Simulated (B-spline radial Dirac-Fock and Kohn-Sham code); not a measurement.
# The He-like isoelectronic sequence (2 electrons), Z = 92 to 102

These are calculated numbers from a radial atomic solver; the model is ΔSCF Dirac-Fock with Breit, self-energy and vacuum polarisation, finite nucleus, configuration average. Binding energies in eV, tabulated ground configurations (1s2 throughout). Correlation and solid-state effects are left out.

```
   ion  outermost level  NIST ionisation energy
  U⁹⁰⁺    129561.8 (1s)          129569.9 ± 0.7
 Np⁹¹⁺    132902.9 (1s)              132911 ± 3
 Pu⁹²⁺    136294.8 (1s)          136305.1 ± 2.4
 Am⁹³⁺    139760.7 (1s)          139769.5 ± 0.7
 Cm⁹⁴⁺    143301.9 (1s)              143311 ± 4
 Bk⁹⁵⁺    146907.6 (1s)              146917 ± 5
 Cf⁹⁶⁺                ?                       ?
 Es⁹⁷⁺    154334.1 (1s)              154344 ± 6
 Fm⁹⁸⁺    158158.3 (1s)              158171 ± 6
 Md⁹⁹⁺    162063.4 (1s)              162066 ± 7
No¹⁰⁰⁺    166048.8 (1s)              166050 ± 7
```

Task: Fill in the row of Cf⁹⁶⁺.

Result: outermost 150583.1 (1s), NIST 150593 ± 5 eV.

NIST's values are for the lowest levels; a dash marks a value that is missing or belongs to another shell. Their kind here: theoretical.
